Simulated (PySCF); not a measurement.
A PySCF script (with the pyscf-properties extension) for the NMR shieldings of SMILES C1=C[Si@@H](C(=C)Br)NC1, C$_{5}$H$_{8}$BrNSi, on a GFN2-xTB geometry:

```python
import basis_set_exchange as bse
import numpy as np
from pyscf import gto, dft
from pyscf.prop import nmr

atoms = """
C     2.579781    0.475163   -0.452380
C     2.045038   -0.463464    0.306553
Br    3.118103   -1.965459    0.829791
Si    0.276820   -0.551569    0.973338
C    -1.012009   -1.307100   -0.156823
C    -1.968457   -0.416169   -0.382451
C    -1.800464    0.931102    0.239853
N    -0.477641    0.980408    0.815624
H     1.978346    1.318835   -0.747259
H     3.600016    0.454454   -0.802154
H     0.337258   -1.156262    2.312882
H    -1.042209   -2.306199   -0.555262
H    -2.853310   -0.588640   -0.977677
H    -2.582564    1.083182    0.998711
H    -1.919185    1.721773   -0.513008
H    -0.287121    1.798888    1.366336
"""
names = dict.fromkeys(["C", "Br", "Si", "N", "H"], "pcSseg-1")
basis = {el: gto.basis.parse(bse.get_basis(n, elements=[el], fmt="nwchem")) for el, n in names.items()}
mol = gto.M(atom=atoms, basis=basis, charge=0, verbose=0)
mf = dft.RKS(mol, xc="PBE0")
mf.grids.level = 2
mf.grids.alignment = dft.numint.BLKSIZE   # the property module wants whole blocks of grid points
mf.conv_tol = 1e-9
mf.kernel()

calc = nmr.RKS(mf)   # GIAO
C = mf.mo_coeff
Co = C[:, mf.mo_occ > 0]
resp = mf.gen_response(singlet=True, hermi=2)
def vind(x):   # induced exchange potential for any number of trial vectors
    d = np.einsum("pi,xij,qj->xpq", C, 2 * x.reshape(-1, C.shape[1], Co.shape[1]), Co, optimize=True)
    return np.einsum("xpq,pi,qj->xij", resp(d - d.transpose(0, 2, 1)), C, Co, optimize=True).ravel()
mo1, _ = nmr.rhf.solve_mo1(calc, with_cphf=vind)
sigma = calc.kernel(mo1)
for i, s in enumerate(sigma):   # ppm
    w = np.linalg.eigvalsh((s + s.T) / 2)
    print("%2d %-2s iso %8.1f  s11 %8.1f  s22 %8.1f  s33 %8.1f" % (i, mol.atom_pure_symbol(i), w.mean(), *w))
```

Problem. What are the results?

Solution. 
```
 0 C  iso     47.2  s11    -73.5  s22     62.0  s33    153.3
 1 C  iso     33.0  s11    -73.5  s22     50.3  s33    122.3
 2 Br iso   2036.1  s11   1432.8  s22   1844.1  s33   2831.4
 3 Si iso    365.8  s11    336.7  s22    351.9  s33    408.7
 4 C  iso     55.1  s11    -52.1  s22     48.9  s33    168.4
 5 C  iso     29.9  s11    -93.2  s22     34.2  s33    148.7
 6 C  iso    129.7  s11    115.1  s22    121.1  s33    152.7
 7 N  iso    231.9  s11    200.8  s22    232.4  s33    262.7
 8 H  iso     25.2  s11     22.4  s22     23.0  s33     30.2
 9 H  iso     25.0  s11     21.5  s22     23.0  s33     30.6
10 H  iso     26.1  s11     21.6  s22     26.4  s33     30.4
11 H  iso     25.4  s11     23.9  s22     24.9  s33     27.4
12 H  iso     24.5  s11     23.2  s22     23.8  s33     26.6
13 H  iso     27.5  s11     22.7  s22     25.7  s33     34.2
14 H  iso     27.5  s11     22.3  s22     25.9  s33     34.3
15 H  iso     30.9  s11     22.2  s22     29.1  s33     41.5
```

These numbers come from an equivalent density-fitted implementation of the same equations, which agrees with the script to about 0.01 ppm for H and up to a few tenths of a ppm for heavy atoms, so last digits may differ.

Relativistic effects, spin–orbit coupling among them, are left out; they matter for Br and for the light atoms bonded to it.

Size and cost of the density-fitted run: 207 basis functions, 52 s wall time on 1 thread of an Arm Neoverse V1, shared host; peak memory 0.9 GiB.
